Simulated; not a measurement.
Kinetic energies: the exact non-interacting value of the Kohn-Sham orbitals and orbital-free approximations, in hartree. Species: Tc [Kr] 4d5 5s2; Kr [Kr]; K9+ [Ne]. All-electron calculation, non-relativistic Kohn-Sham, exchange-only LDA, spin-polarised, spherical densities, point nucleus. Program: a radial shooting solver on a logarithmic mesh with Libxc functionals. Every spin shell is full or empty, so the densities are truly spherical. Functionals are evaluated on that one density, not self-consistently.

[
 {"functional": "exact", "Tc": "4198.37", "Kr": "2746.87", "K9+": "568.819"},
 {"functional": "Thomas-Fermi", "Tc": "3966.0", "Kr": "2585.4", "K9+": "529.49"},
 {"functional": "von Weizsacker", "Tc": "1833.1", "Kr": "1271.6", "K9+": "345.49"},
 {"functional": "TF + vW", "Tc": "5799.1", "Kr": "3857.0", "K9+": "874.97"},
 {"functional": "TF + vW/9", "Tc": "4169.6", "Kr": "2726.7", "K9+": "567.88"},
 {"functional": "TF + vW/5", "Tc": "4332.6", "Kr": "2839.7", "K9+": "598.59"},
 {"functional": "LC94", "Tc": "4201.3", "Kr": "2747.6", "K9+": "571.52"},
 {"functional": "APBEK", "Tc": "4204.0", "Kr": "2749.7", "K9+": "572.08"},
 {"functional": "revAPBEK", "Tc": "4212.1", "Kr": "2755.6", "K9+": "574.14"},
 {"functional": "Perdew 92", "Tc": "4170.0", "Kr": "2726.9", "K9+": "567.95"},
 {"functional": "Thakkar", "Tc": "4176.7", "Kr": "2733.3", "K9+": "570.17"},
 {"functional": "Pearson", "Tc": "4157.9", "Kr": "2717.4", "K9+": "561.67"},
 {"functional": "LKT", "Tc": "5051.6", "Kr": "3343.8", "K9+": "746.34"},
 {"functional": "PG1", "Tc": "4870.3", "Kr": "3218.2", "K9+": "713.86"},
 {"functional": "DePristo-Kress", "Tc": "4195.4", "Kr": "2744.5", "K9+": "571.61"},
 {"functional": "Ernzerhof", "Tc": "4182.4", "Kr": "2736.0", "K9+": "572.45"}
]

Run times: 3 timed runs behind this needed 0.09 to 0.23 s of wall time each, on one thread (processor not recorded).
